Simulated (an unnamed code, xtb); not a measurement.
## C3H9BClP: which of two isomers lies lower

Structure X is `C=C(C)[B@@H-]([PH3+])Cl`, a singlet and structure Y is `C=CC[B@@H-]([PH3+])Cl`, a singlet. Both are isolated molecules in the gas phase, relaxed with r2SCAN-D4/def2-SVP; the shapes shown needn't be the lowest conformers.

X (Å):

```json
{"atom": "C", "x (Å)": "0.5021", "y (Å)": "-0.0108", "z (Å)": "0.2278"}
{"atom": "C", "x (Å)": "-0.8312", "y (Å)": "0.1718", "z (Å)": "0.2639"}
{"atom": "C", "x (Å)": "-1.4583", "y (Å)": "1.3645", "z (Å)": "-0.4084"}
{"atom": "B", "x (Å)": "-1.8687", "y (Å)": "-0.8133", "z (Å)": "0.9644"}
{"atom": "Cl", "x (Å)": "-2.8483", "y (Å)": "-0.0242", "z (Å)": "2.3698"}
{"atom": "P", "x (Å)": "-0.9493", "y (Å)": "-2.2545", "z (Å)": "1.9690"}
{"atom": "H", "x (Å)": "1.1725", "y (Å)": "0.6855", "z (Å)": "-0.2925"}
{"atom": "H", "x (Å)": "0.9997", "y (Å)": "-0.8626", "z (Å)": "0.7115"}
{"atom": "H", "x (Å)": "-2.1846", "y (Å)": "1.0419", "z (Å)": "-1.1747"}
{"atom": "H", "x (Å)": "-2.0313", "y (Å)": "1.9574", "z (Å)": "0.3242"}
{"atom": "H", "x (Å)": "-0.7109", "y (Å)": "2.0177", "z (Å)": "-0.8856"}
{"atom": "H", "x (Å)": "-2.6108", "y (Å)": "-1.4229", "z (Å)": "0.2106"}
{"atom": "H", "x (Å)": "-0.1248", "y (Å)": "-3.2084", "z (Å)": "1.3157"}
{"atom": "H", "x (Å)": "-1.8540", "y (Å)": "-3.1010", "z (Å)": "2.6475"}
{"atom": "H", "x (Å)": "-0.1082", "y (Å)": "-1.8409", "z (Å)": "3.0292"}
```

Y (Å):

```tsv
atom	x (Å)	y (Å)	z (Å)
C	1.4102	0.6549	-2.3656
C	0.1514	0.5971	-1.9094
C	-0.8140	-0.5291	-2.1069
B	-0.7752	-1.6072	-0.9038
Cl	-2.2733	-2.7284	-0.8157
P	-0.9021	-0.6991	0.8726
H	2.0642	1.5028	-2.1409
H	1.8238	-0.1458	-2.9897
H	-0.2070	1.4371	-1.2912
H	-1.8408	-0.1409	-2.2303
H	-0.5722	-1.0890	-3.0277
H	0.2713	-2.2225	-0.7852
H	-2.0639	0.0734	1.1242
H	0.1121	0.1887	1.3177
H	-0.9571	-1.6109	1.9509
```

Quicker runs give these differences E(Y) − E(X): GFN2-xTB +0.115 eV; HF/STO-3G +0.124 eV (at GFN2-xTB geometries); r2SCAN-D4/def2-SVP//GFN2-xTB +0.112 eV.

Question: Estimate E(Y) − E(X) at the level CCSD(T)/def2-SVP + ΔMP2/def2-TZVPP.

Answer: Calculated at CCSD(T)/def2-SVP + ΔMP2/def2-TZVPP: E(Y) − E(X) = +0.106 eV, so structure X lies lower.

Level by level:

```tsv
level	geometry	E(Y) − E(X) (eV)	departure from the last row (eV)	job, with rough time for the two
GFN2-xTB	GFN2-xTB	+0.115	+0.009	optimisation
HF/STO-3G	GFN2-xTB	+0.124	+0.019	single point, 0.36 s
r2SCAN-D4/def2-SVP//GFN2-xTB	GFN2-xTB	+0.112	+0.006	single point, 3.4 s
r2SCAN-D4/def2-SVP	r2SCAN-D4/def2-SVP	+0.099	−0.007	optimisation, 65 s
HF/def2-SVP	r2SCAN-D4/def2-SVP	+0.080	−0.026	part of the CCSD(T) run
MP2/def2-SVP	r2SCAN-D4/def2-SVP	+0.101	−0.005	part of the CCSD(T) run
CCSD(T)/def2-SVP	r2SCAN-D4/def2-SVP	+0.095	−0.011	single point
CCSD(T)/def2-SVP + ΔMP2/def2-TZVPP	r2SCAN-D4/def2-SVP	+0.106		single point, 50 s
```

As drawn, both hold the same kinds of bond in the same numbers. Structure X has 1 methyl group, Y 0.

The levels shown agree on the order. The largest departure from CCSD(T)/def2-SVP + ΔMP2/def2-TZVPP is that of HF/def2-SVP, 0.026 eV. The last row adds to CCSD(T) the change of the MP2 difference between the two basis sets, here +0.011 eV.

With thermal terms from frequencies at re-optimised GFN2-xTB minima (ideal gas, soft modes damped towards free rotors, one conformer each, 298.15 K, 1 atm): the zero-point term adds −0.001 eV; ΔH is +0.104 and ΔG +0.096 eV.

The correlated steps freeze 14 core orbitals. Programs: unnamed code, xtb 6.7.1; the last row on 4 threads of Arm Neoverse V1 on a shared host.

Wall time of the runs with 15 atoms in the input: unnamed code (10 runs), 0.18 to 39 s each. They ran on 4 threads of Arm Neoverse V1. The times give a sense of scale. The machines were shared with other jobs. The unnamed code was a development build.
